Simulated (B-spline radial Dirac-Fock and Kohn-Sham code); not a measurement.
# X-ray lines that fill the K vacancy in Bk²⁺

System: the Bk²⁺ ion in the configuration [Rn] 5f9.

The run's input, task.json:

```json
{"items": [{
  "Z": 97,
  "q": 2,
  "cfg": [[1, 0, 2], [2, 0, 2], [2, 1, 6], [3, 0, 2], [3, 1, 6], [3, 2, 10], [4, 0, 2], [4, 1, 6], [4, 2, 10], [4, 3, 14], [5, 0, 2], [5, 1, 6], [5, 2, 10], [5, 3, 9], [6, 0, 2], [6, 1, 6]],
  "A": 247,
  "rrms": 5.8153,
  "do": ["binding", "quiet", "decay"],
  "holes": ["K", "L1", "L2", "L3", "M1", "M2", "M3", "M4", "M5", "N1", "N2", "N3", "N4", "N5", "N6", "N7"]
}]}
```

Launch: `python xray_run.py task.json out`

The computed values come from a radial B-spline solver: one-electron (LDA, Dirac) transition rates at Dirac-Fock energies.

| line | multipole | energy (eV) | rate (s⁻¹) | share (%) |
| --- | --- | --- | --- | --- |
| K-L1 | M1 | 106283.2 | 2.93e+14 | 0.172 |
| K-L2 | E1 | 107179.0 | 5.15e+16 | 30.2 |
| K-L3 | E1 | 112115.1 | 8.04e+16 | 47.2 |
| K-M1 | M1 | 124995.8 | 9.47e+13 | 0.0555 |
| K-M2 | E1 | 125402.1 | 9.24e+15 | 5.42 |
| K-M3 | E1 | 126564.7 | 1.84e+16 | 10.8 |
| K-M4 | E2 | 127194.5 | 3.67e+14 | 0.215 |
| K-M5 | E2 | 127420.2 | 4.06e+14 | 0.238 |
| K-N1 | M1 | 129794.7 | 2.82e+13 | 0.0166 |
| K-N2 | E1 | 129981.4 | 2.35e+15 | 1.38 |
| K-N3 | E1 | 130295.2 | 4.90e+15 | 2.88 |
| K-N4 | E2 | 130590.2 | 1.12e+14 | 0.0659 |
| K-N5 | E2 | 130646.8 | 1.25e+14 | 0.0732 |
| K-O2 | E1 | 131221.7 | 5.96e+14 | 0.350 |
| K-O3 | E1 | 131299.2 | 1.24e+15 | 0.727 |
| K-O4 | E2 | 131414.4 | 2.52e+13 | 0.0148 |
| K-O5 | E2 | 131426.1 | 2.77e+13 | 0.0162 |
| K-P2 | E1 | 131516.4 | 1.03e+14 | 0.0603 |
| K-P3 | E1 | 131529.1 | 1.93e+14 | 0.113 |

The listed lines hold 100.0 % of the radiative rate. The radiative width is 112 eV in the length form and 115 eV in the velocity form; the two differ because the transition energies are not eigenvalue differences of the potential that gave the orbitals. Kα2/Kα1 is 0.641 and Kβ/Kα is 0.290.
